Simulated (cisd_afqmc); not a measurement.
Input (AFQMC/CISD/cc-pVTZ; cisd_afqmc is a phaseless AFQMC code with CISD trial states that reads the integrals written by the unnamed code):

Unnamed-code input:
```python
import cisd_afqmc

open("ham.yaml", "w").write("""\
crystal:
  periodic: [false, false, false]
  atoms:
    - {symbol: B, position_ang: [-0.37741333, 0.20821333, 0.55144000]}
    - {symbol: N, position_ang: [0.34028667, -0.19078667, -0.50626000]}
    - {symbol: H, position_ang: [0.18988667, 0.63331333, 1.54444000]}
    - {symbol: H, position_ang: [-1.59481333, 0.14801333, 0.52194000]}
    - {symbol: H, position_ang: [0.90998667, -0.48688667, -1.27976000]}
basis:
  gaussian:
    orbitals: cc-pVTZ
magnetization: {spin_polarized: true, initial_magnetization: 1}
correlation: {method: ccsd, electrons: outside_noble_gas, hamiltonian_folder: ham}
""")
rep = cisd_afqmc.dft("ham.yaml")
e_ccsd = rep["correlation"]["coupled_cluster"]["energy"]["hartree"]
out = cisd_afqmc.run("ham", e_ccsd, trial="CISD", walkers=1000, populations=1, threads=12, dt=0.005, steps=40, early=24, settle=10, least=100,
    cut=5e-5, rank_cut=2e-4, target=0.0004, seconds=1000, seed=4, memory=62639, gpu=True)
```

Output:

```
orbitals 100, occupied [6, 5], factors 460 of 583, rank of the doubles 414 of 1039
E(HF) = -80.872123
E(CCSD) on the cut factors = -81.184436, shift to the whole factors -0.000012
Energy of the trial state on the determinant = -81.184403
  tau behind 7.2 of longer steps, mean of the populations' last blocks
   2.0  -81.19611
   4.0  -81.19583
   6.0  -81.19689
   8.0  -81.19800
  10.0  -81.19765
  12.0  -81.19744
  14.0  -81.19661
  16.0  -81.19775
  18.0  -81.19714
  20.0  -81.19627
  22.0  -81.19736
blocks 100 (0 outliers left out), error by blocks joined: 1: 0.00012, 2: 0.00016, 4: 0.00019, 8: 0.00020
E(AFQMC/CISD) = -81.19709 +/- 0.00020
```
